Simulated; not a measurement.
The numbers below are computed, except where a source is named.
Species: B III. Configuration: [He] 2s1. Code: a radial shooting solver on a logarithmic mesh with Libxc functionals. Model: scalar-relativistic Kohn-Sham, r2SCAN, spin-unpolarised, spherical densities, finite nucleus; meta-GGA in the generalised Kohn-Sham scheme; Fermi nuclear charge, rms radius 2.406 fm; without spin polarisation the odd electron is poorly described.

X-ray form factor f0, the Fourier transform of the density (f0(0) = 3):

sin(theta)/lambda (1/angstrom),f0 (electrons)
0.05,2.937
0.1,2.768
0.15,2.540
0.2,2.304
0.25,2.094
0.3,1.925
0.4,1.693
0.5,1.540
0.6,1.407
0.8,1.143
1,0.894
1.25,0.639
1.5,0.453
2,0.232

Run time: the run behind this took 0.06 s of wall time on one thread (processor not recorded).
